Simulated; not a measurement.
Input:

Input:
```yaml
crystal:
  periodic: [false, false, false]
  atoms:
    - {symbol: Au, position_ang: [-0.00000000, -0.00000000, -0.43695199]}
    - {symbol: Cl, position_ang: [0.00000000, 0.00000000, 2.03054158]}
basis:
  gaussian:
    orbitals: def2-TZVPD
hamiltonian:
  xc: {name: wB97X}
total_charge: -1
magnetization: {spin_polarized: true, initial_magnetization: 1}
```

Task: What final total energy does it print?

Result: -596.05566 Eh (wB97X/def2-TZVPD). The basis has 89 functions.
